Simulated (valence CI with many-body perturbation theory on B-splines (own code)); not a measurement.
Values are calculated unless marked as measured or tabulated.
From CI to CI+MBPT in Md⁶¹⁺

Method: valence CI with perturbative core correlation (CI+MBPT): four valence electrons over a frozen Dirac-Fock core [Kr], a basis of 9 s, 9 p, 10 d, 8 f, 5 g, 3 h, 1 i functions for each j, with the one-electron correlation potential Σ1 (screened to all orders), the two-electron term Σ2, the three-electron term Σ3, Breit, model QED; selected single and double excitations, second order for the rest (own B-spline code, finite nucleus).

The last digits are not significant, and no measured levels were compared; by estimate large intervals hold to a few tenths of a per cent, small ones and those within an open d or f shell to about a per cent. The list stops below the first excitations out of the core. Only levels of the ground parity were solved; by the run's estimate the other parity begins above the list, which can be wrong where configurations are misplaced.

Each rung adds one term. CI alone is the Dirac-Coulomb CI over the frozen core; QED comes last and gives the full result, which names the levels. Energies are above (4d3/2^4) J=0 on the same rung, in cm⁻¹.

Levels are named by their leading jj configuration (3d3/2^4 stands for four electrons in 3d with j = 3/2), which in mixed levels can hold well under half, so a name can repeat and another be missing. Letters in brackets count levels of one name in rising energy.

| Level | CI alone | + Σ1 | + Σ2 | + Σ3 | + Breit | Full |
| --- | --- | --- | --- | --- | --- | --- |
| (4d3/2^3 4d5/2) J=1 | 719413 | 721247 | 722885 | 723486 | 711421 | 713134 |
| (4d3/2^3 4d5/2) J=4 | 789099 | 790957 | 789277 | 788983 | 773075 | 774791 |
| (4d3/2^3 4d5/2) J=2 | 804328 | 806190 | 805174 | 805138 | 791423 | 793150 |
| (4d3/2^3 4d5/2) J=3 | 819862 | 821728 | 819596 | 819210 | 805185 | 806908 |
| (4d3/2^2 4d5/2^2) J=2 [a] | 1480090 | 1483750 | 1486350 | 1486960 | 1462620 | 1466040 |
| (4d3/2^2 4d5/2^2) J=0 | 1482310 | 1485970 | 1489950 | 1489770 | 1466310 | 1469740 |
| (4d3/2^2 4d5/2^2) J=4 [a] | 1506050 | 1509730 | 1510680 | 1511000 | 1483740 | 1487170 |
| (4d3/2^2 4d5/2^2) J=3 [a] | 1512240 | 1515930 | 1516790 | 1516770 | 1491000 | 1494430 |
| (4d3/2^2 4d5/2^2) J=5 | 1537190 | 1540880 | 1539630 | 1539440 | 1510260 | 1513680 |
| (4d3/2^2 4d5/2^2) J=6 | 1558450 | 1562160 | 1559490 | 1559380 | 1527680 | 1531110 |
| (4d3/2^2 4d5/2^2) J=1 | 1556990 | 1560680 | 1561450 | 1561190 | 1536270 | 1539710 |
| (4d3/2^2 4d5/2^2) J=3 [b] | 1570620 | 1574310 | 1573630 | 1573200 | 1546520 | 1549950 |
| (4d3/2^2 4d5/2^2) J=4 [b] | 1582520 | 1586230 | 1584990 | 1583750 | 1555210 | 1558640 |
| (4d3/2^2 4d5/2^2) J=2 [b] | 1585880 | 1589570 | 1589270 | 1588850 | 1562380 | 1565810 |
| (4d3/2^2 4d5/2^2) J=2 [c] | 1643350 | 1647030 | 1649030 | 1648080 | 1623340 | 1626770 |
| (4d3/2^2 4d5/2^2) J=4 [c] | 1673960 | 1677660 | 1675240 | 1674200 | 1647580 | 1651010 |
| (4d3/2^2 4d5/2^2) J=2 [d] | 1738050 | 1741770 | 1740060 | 1738090 | 1713440 | 1716890 |

**Question.** How does the ionisation energy move along the ladder, and which term matters most?

**Answer.** CI alone 4108.9, + Σ1 4112.1, + Σ2 4115.1, + Σ3 4115.0, + Breit 4110.7, + QED 4111.0 eV. The largest step is Breit, -4.3 eV. NIST lists 4109 ± 12 eV (theoretical).

Timing: the calculation behind this took 1.9 min (wall time) on one thread of Intel Xeon Platinum 8488C (Sapphire Rapids). The host was shared, so the time is rough.
